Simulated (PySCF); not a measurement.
HIPb (SMILES [I][PbH]), singlet, at a GFN2-xTB geometry (such geometries of metal compounds can be far from the true shape) (core potentials on I, Pb), with bond 2-1 at 1.8 times its length.

The PySCF input:
```python
from pyscf import gto, scf, mcscf
import numpy

mol = gto.Mole()
mol.atom = '''
    Pb   -0.62315407   -0.47582053    0.71382047
    H    -2.79164643   -1.65260666   -1.51704386
    I     0.99861332    0.75748818   -1.09448546
'''
mol.basis = 'def2-svp'
mol.ecp = {'I': 'def2-svp', 'Pb': 'def2-svp'}
mol.verbose = 4
mol.build()

mf = scf.RHF(mol)
mf.kernel()
mc = mcscf.CASSCF(mf, 9, 10)
mc.fix_spin_(ss=0.0)
mc.kernel()
occ = numpy.linalg.eigvalsh(mc.fcisolver.make_rdm1(mc.ci, mc.ncas, mc.nelecas))[::-1]
ss = mc.fcisolver.spin_square(mc.ci, mc.ncas, mc.nelecas)[0]
print('natural occupations', occ.round(4), ' <S^2>', round(ss, 4))
```

What SCF-reference HOMO-LUMO gap does CASSCF(10,9)/def2-SVP (PySCF) give?

5.93 eV

Estimate the natural occupations of the active orbitals that CASSCF(10,9)/def2-SVP returns for this input.

2.00, 1.99, 1.98, 1.97, 1.59, 0.41, 0.03, 0.02, 0.01

Estimate the nuclear repulsion energy that CASSCF(10,9)/def2-SVP returns for this input.

113.2710 Eh

Give the number of basis functions at the level CASSCF(10,9)/def2-SVP.

57

What is the computed SCF-reference Mulliken (on the basis functions themselves) charges in atom order (CASSCF(10,9)/def2-SVP)?

Pb1 0.65, H2 -0.35, I3 -0.30
